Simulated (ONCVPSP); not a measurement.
# Cutoff test, holmium (Ho), ONCV

| Quantity | Value |
| --- | --- |
| Element | holmium |
| Generator | ONCVPSP 4.0.1 |
| Type | optimised norm-conserving Vanderbilt (ONCV) |
| Functional | PBE |
| Relativity | scalar-relativistic |
| Frozen core | [Kr] 4d10 |
| Valence charge | 21 |
| Reference configuration | 4f11 5s2 5p6 6s1.5 (charge +0.5) |
| Partial waves | 5s+6s: rc 1.95 bohr, ncon 4, nbas 9, qcut 5.1 1/bohr, 2 projectors; 5p: rc 1.95 bohr, ncon 4, nbas 8, qcut 8.8 1/bohr, 3 projectors, debl 3.9 Ha; d scattering state at 0.04 Ha: rc 2.10 bohr, ncon 4, nbas 7, qcut 4.4 1/bohr, 2 projectors, debl 3.9 Ha; 4f: rc 0.95 bohr, ncon 4, nbas 9, qcut 15.5 1/bohr, local |
| Local potential | the f channel |
| Core correction | Teter function, fcfact 1.5, rcfact 1.7 |

In the d channel the program set the typed energies aside and used 0.050, 3.950 Ha.

Question: For each optimised wave give the share of its norm inside rc, the residual kinetic energy above qcut (Ha) and the cutoffs (Ha) for errors of 10, 1, 0.1 and 0.01 mHa per electron.

Answer:

```tsv
wave	norm inside rc	residual KE	10 mHa	1 mHa	0.1 mHa	0.01 mHa
5s	0.930	1.2e-04	7.3	10.5	14.4	58.9
6s	0.049	6.8e-05	3.0	9.6	12.5	30.3
5p	0.811	1.1e-08	13.3	19.7	24.6	28.5
p projector 2	0.095	2.2e-08	14.7	21.9	27.0	31.1
p projector 3	0.085	3.5e-07	20.2	27.3	31.7	34.5
d projector 1	0.099	1.5e-04	5.0	7.7	10.1	28.8
d projector 2	0.123	7.2e-03	9.4	12.0	22.6	37.8
4f	0.693	7.7e-04	104.0	118.7	369.2	not reached
```

The occupied waves need 119 Ha and 369 Ha for 1 and 0.1 mHa. Note: ghosts flagged at negative energy: s at -601.5 eV, p at -125.7 eV; GHOST(+) flagged for d at 89.1 eV, s at 105.0 eV. A true bound ghost makes a file unfit for plane-wave use. Tests left out (the all-electron energies of this program are off by 10 to 40 meV for near-neutral 4f atoms).

Time and hardware: the ONCVPSP run behind this took 7.5 s of wall time on one thread (processor not recorded).
